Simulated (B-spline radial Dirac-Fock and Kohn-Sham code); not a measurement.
Model: the Dirac equation of a negative muon with reduced mass in the field of a spherical finite nucleus, with the Uehling potential to all orders; nuclear polarisation, deformation, hyperfine structure, self-energy, higher-order vacuum polarisation, relativistic recoil and electron screening are left out. Program: a radial finite-basis atomic code. The nuclear charge is a Fermi distribution (skin thickness 2.3 fm).

Question: A muonic atom of atomic mass 225.03 u emits these computed lines: 2p3/2 → 1s1/2 6178 keV, 3d5/2 → 2p3/2 2757 keV, 4f7/2 → 3d5/2 1057 keV, 5g9/2 → 4f7/2 486.3 keV. Which element is it, and what rms charge radius was used?

Answer: Francium (Z = 87, nuclide ²²⁵Fr); the high transitions hardly feel the nucleus and fix Z. The 2p → 1s line lies 12370 keV below the value for a point nucleus without QED, which for this nuclear model gives a radius near 5.71 fm (5.7112 fm was used).
